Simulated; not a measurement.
Species: the californium ion Cf13+. Configuration: [Hg] 5f3 6p2 (the NIST ground configuration).

Method: non-relativistic Kohn-Sham, LB94 model potential, spin-polarised, spherical densities, point nucleus; open shells are filled with parallel spins first (spin-orbit coupling, left out, can overturn this in heavy ions); relativity is left out, which matters for an element this heavy; computed with a radial shooting solver on a logarithmic mesh with Libxc functionals.

Energy parts (eV):
kinetic: 811374.75
electron-nucleus: -1903383.80
Hartree: 294724.55
(The LB94 potential has no energy functional, so no total or exchange-correlation energy is given.)

Orbitals (lengths in bohr, moments of r in powers of bohr):
\begin{tabular}{lrrrr}
orbital & occ. & eigenvalue (eV) & <1/r> & <r^2> \\ \hline
1s up & 1 & -115046.1 & 97.48 & 0.0003173 \\
1s down & 1 & -115046.1 & 97.48 & 0.0003173 \\
2s up & 1 & -20436.86 & 23.18 & 0.004846 \\
2s down & 1 & -20436.82 & 23.18 & 0.004846 \\
2p up & 3 & -19832.26 & 23.25 & 0.003550 \\
2p down & 3 & -19832.14 & 23.25 & 0.003550 \\
3s up & 1 & -5453.976 & 9.183 & 0.02888 \\
3s down & 1 & -5453.496 & 9.184 & 0.02888 \\
3p up & 3 & -5151.840 & 9.158 & 0.02625 \\
3p down & 3 & -5151.408 & 9.158 & 0.02625 \\
3d up & 5 & -4584.977 & 9.118 & 0.01973 \\
3d down & 5 & -4584.715 & 9.119 & 0.01973 \\
4s up & 1 & -1609.038 & 4.206 & 0.1269 \\
4s down & 1 & -1608.821 & 4.204 & 0.1270 \\
4p up & 3 & -1465.736 & 4.138 & 0.1264 \\
4p down & 3 & -1465.494 & 4.136 & 0.1265 \\
4d up & 5 & -1197.290 & 4.003 & 0.1232 \\
4d down & 5 & -1196.983 & 4.001 & 0.1233 \\
4f up & 7 & -823.3372 & 3.799 & 0.1108 \\
4f down & 7 & -822.8694 & 3.798 & 0.1109 \\
5s up & 1 & -537.2903 & 2.029 & 0.5030 \\
5s down & 1 & -536.3658 & 2.031 & 0.5028 \\
5p up & 3 & -478.6129 & 1.949 & 0.5369 \\
5p down & 3 & -477.6730 & 1.951 & 0.5367 \\
5d up & 5 & -373.7148 & 1.779 & 0.6235 \\
5d down & 5 & -372.7663 & 1.781 & 0.6231 \\
5f up & 3 & -244.6463 & 1.473 & 0.8639 \\
5f down & 0 & -243.6573 & 1.475 & 0.8605 \\
6s up & 1 & -241.0126 & 1.037 & 1.810 \\
6s down & 1 & -239.5127 & 1.043 & 1.798 \\
6p up & 2 & -218.5245 & 0.9815 & 2.009 \\
6p down & 0 & -216.8510 & 0.9876 & 1.996 \\
6d up & 0 & -179.8428 & 0.8748 & 2.510 \\
6d down & 0 & -177.9043 & 0.8787 & 2.504 \\
7s up & 0 & -140.4342 & 0.6336 & 4.942 \\
7s down & 0 & -139.1083 & 0.6284 & 4.991 \\
\end{tabular}

The highest occupied level is 6p up at -218.52 eV. The configuration is held as typed, so some empty levels lie below it. Summed over all electrons, <r^2> = 24.92 bohr^2, which gives a Langevin (diamagnetic) susceptibility term of -19.7 x 10^-6 cm^3/mol. The density falls to 0.001 e/bohr^3 at r = 2.52 bohr. The spin density at the nucleus is -3.110 e/bohr^3 (1s -0.404, 2s 0.405, 3s -0.919, 4s 2.340, 5s -1.548, 6s -2.985).

The run behind this took 0.33 s of wall time on one thread (processor not recorded).
